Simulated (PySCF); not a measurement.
**A survey of $^{17}$O NMR shifts**

Theoretical values (PySCF 2.14.0 with density-fitted response routines): σ from GIAO-PBE0/pcSseg-1, structure optimised with GFN2-xTB. A single conformation, non-relativistic Hamiltonian, one averaged value for each set of equivalent atoms, isolated molecule.

Shieldings were converted by a linear fit to measured shifts: $^{17}$O: δ = 266.70 − 0.911σ (rms 10.7 ppm, 155 shifts, 12.2 ppm with the 3 outliers that the fit left out vs liquid water, solution or neat liquid). A few per cent of atoms miss by over 2 rms, more outside the fitted compound classes.

Question: Give the $^{17}$O shifts of `CS/C=C/O[SiH3]`, `C=C(C)S[SiH2]O`, `O=C(O)[Si@@H]1CCCS1`, `O=C[Si@@H]1OCC(=O)O1`, `C[SiH2]CS[Si@@H](O)C(=O)O`, `CC(=O)[C@@H]1CO[SiH2]S1`.

Answer: 
```
                                                       compound                                       environment  δ (ppm)
                                                 CS/C=C/O[SiH3]                            oxygen bonded to C, Si     39.0
                                                 C=C(C)S[SiH2]O                            oxygen bonded to Si, H    -13.6
       [O:1]=[C:2]([OH:3])[Si@@H:4]1[CH2:5][CH2:6][CH2:7][S:8]1                               O1: carbonyl oxygen    435.5
       [O:1]=[C:2]([OH:3])[Si@@H:4]1[CH2:5][CH2:6][CH2:7][S:8]1                          O3: acid hydroxyl oxygen    170.1
          [O:1]=[CH:2][Si@@H:3]1[O:4][CH2:5][C:6](=[O:7])[O:8]1                               O1: carbonyl oxygen    837.3
          [O:1]=[CH:2][Si@@H:3]1[O:4][CH2:5][C:6](=[O:7])[O:8]1                               O7: carbonyl oxygen    366.7
          [O:1]=[CH:2][Si@@H:3]1[O:4][CH2:5][C:6](=[O:7])[O:8]1  O8: oxygen bonded to C, Si, in a 5-membered ring    156.3
          [O:1]=[CH:2][Si@@H:3]1[O:4][CH2:5][C:6](=[O:7])[O:8]1  O4: oxygen bonded to C, Si, in a 5-membered ring    -13.7
[CH3:1][SiH2:2][CH2:3][S:4][Si@@H:5]([OH:6])[C:7](=[O:8])[OH:9]                               O8: carbonyl oxygen    416.5
[CH3:1][SiH2:2][CH2:3][S:4][Si@@H:5]([OH:6])[C:7](=[O:8])[OH:9]                          O9: acid hydroxyl oxygen    170.4
[CH3:1][SiH2:2][CH2:3][S:4][Si@@H:5]([OH:6])[C:7](=[O:8])[OH:9]                        O6: oxygen bonded to Si, H    -16.8
        [CH3:1][C:2](=[O:3])[C@@H:4]1[CH2:5][O:6][SiH2:7][S:8]1                                 O3: ketone oxygen    508.1
        [CH3:1][C:2](=[O:3])[C@@H:4]1[CH2:5][O:6][SiH2:7][S:8]1  O6: oxygen bonded to C, Si, in a 5-membered ring     -7.4
```

In solution the two oxygens of a carboxylic acid give one averaged line by proton exchange, and hydrogen bonding shields acid and N–H amide carbonyl oxygens by tens of ppm; neither is in these numbers.

Time and hardware: 6 timed runs behind this (PBE0/pcSseg-1 NMR shielding; inputs of 12 to 19 atoms) took 34 s to 1.8 min of wall time each (median 37 s), on one thread of Arm Neoverse N1 or Arm Neoverse V1. The hosts were shared with other jobs.
